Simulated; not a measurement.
The numbers below are computed, except where a source is named.
Excited configurations of Fm IV: one electron is placed in a higher orbital outside [Rn] 5f10. The ground configuration is [Rn] 5f11. Code: a radial shooting solver on a logarithmic mesh with Libxc functionals. Model: scalar-relativistic Kohn-Sham, PBE, spin-polarised, spherical densities, finite nucleus; open shells are filled with parallel spins first (spin-orbit coupling, left out, can overturn this in heavy ions); Fermi nuclear charge, rms radius 5.89 fm (estimated from 0.836 A^(1/3) + 0.57 fm). Excitation = E - E(ground); binding = E(ion) - E, where the ion is the core of charge +4; n* = 4/sqrt(2 binding) in atomic units, and the quantum defect is n - n*.

outer orbital  excitation (eV)  binding (eV)     n*  quantum defect  eigenvalue (eV)  <r> (bohr)
6d                      11.288        30.659  2.665           3.335          -25.811       2.212
6f                      27.834        14.113  3.927           2.073          -11.914       4.362
7p                      19.086        22.862  3.086           3.914          -20.128       3.542
7d                      26.535        15.412  3.758           3.242          -13.612       4.840
7f                      32.610         9.337  4.829           2.171           -8.157       7.539

The Delta-SCF ionisation energy is 41.947 eV (NIST Atomic Spectra Database: 39.3 eV, semi-empirical). Self-interaction in the functional shifts the binding energies and quantum defects, so they are the method's values and not measured ones. Open shells are spherical and high-spin; term and fine-structure splittings are not resolved. Spin-orbit splitting is averaged out at the scalar-relativistic level.

Timing: 7 timed runs behind this needed 0.32 to 0.38 s of wall time each (median 0.34 s), on one thread (processor not recorded).
